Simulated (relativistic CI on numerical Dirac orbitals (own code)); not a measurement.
Ts XCVIII: q coefficients and field-shift factors

Method of calculation: Dirac-Coulomb-Breit CI, KLI orbitals optimised for each configuration, derivatives by finite differences, unscaled Slater integrals, QED left out (own radial code, finite nucleus).

Configurations in the expansion (outside the closed core [Ne]): 3s²3p⁶3d², 3s²3p⁵3d³, 3s²3p⁴3d⁴, 3s3p⁶3d³, 3s²3p⁶3d4s, 3s3p⁵3d⁴, 3s²3p⁶3d4p, 3s²3p⁶4s². Levels of other configurations are missing.

With x = (α/α₀)² − 1 an excitation energy changes as ω = ω₀ + qx; K = 2q/ω₀ is the relative enhancement. Terms are leading LS components, so labels can repeat. The field-shift factor is F = δν/δ⟨r²⟩ for the transition from the lowest level.

Lowest level 3s²3p⁶3d² ³F2.

| Level | ω₀ (cm⁻¹) | q (cm⁻¹) | K | F (GHz/fm²) |
| --- | --- | --- | --- | --- |
| 3s²3p⁶3d² ³P0 | 379179 | 70210 | 0.37 | 38.9 |
| 3s²3p⁵3d³ ³D°2 | 4211623 | 583600 | 0.277 | 1580 |
| 3s²3p⁵3d³ ³P°1 | 4331854 | 614200 | 0.284 | 1590 |
| 3s²3p⁵3d³ ³F°3 | 4341713 | 563800 | 0.26 | 1590 |
| 3s²3p⁵3d³ ³P°0 | 4359936 | 624300 | 0.286 | 1570 |
| 3s²3p⁶3d² ³F3 | 5029326 | 5.358e+06 | 2.13 | 2060 |
| 3s²3p⁶3d² ³P2 | 5180123 | 5.368e+06 | 2.07 | 2060 |
| 3s²3p⁶3d² ¹G4 | 5216752 | 5.332e+06 | 2.04 | 2070 |
| 3s²3p⁶3d² ³P1 | 5279215 | 5.411e+06 | 2.05 | 2070 |
| 3s²3p⁴3d⁴ ³P2 | 8544427 | 1.196e+06 | 0.28 | 3300 |
| 3s²3p⁴3d⁴ ³P0 | 8854944 | 1.237e+06 | 0.279 | 3350 |
| 3s²3p⁵3d³ ⁵F°3 | 9086200 | 5.908e+06 | 1.3 | 3650 |
| 3s²3p⁵3d³ ⁵G°4 | 9156023 | 5.882e+06 | 1.28 | 3670 |
| 3s²3p⁵3d³ ³P°2 | 9191363 | 5.914e+06 | 1.29 | 3640 |
| 3s²3p⁵3d³ ³H°6 | 9216521 | 5.79e+06 | 1.26 | 3690 |
| 3s²3p⁵3d³ ³G°5 | 9246345 | 5.829e+06 | 1.26 | 3680 |
| 3s²3p⁵3d³ ⁵D°2 | 9259303 | 5.925e+06 | 1.28 | 3650 |
| 3s²3p⁵3d³ ⁵D°1 | 9265695 | 5.935e+06 | 1.28 | 3610 |
| 3s²3p⁵3d³ ³H°4 | 9281340 | 5.865e+06 | 1.26 | 3630 |
| 3s²3p⁵3d³ ³G°3 | 9285428 | 5.89e+06 | 1.27 | 3630 |
| 3s²3p⁵3d³ ⁵D°0 | 9298976 | 5.93e+06 | 1.28 | 3620 |
| 3s²3p⁵3d³ ³G°4 | 9370183 | 5.869e+06 | 1.25 | 3650 |
| 3s²3p⁵3d³ ³D°2 | 9416976 | 5.916e+06 | 1.26 | 3640 |

At this charge energies of transitions that change n are usually good to better than 1 %, and those within a shell (Δn = 0) to a few per cent.
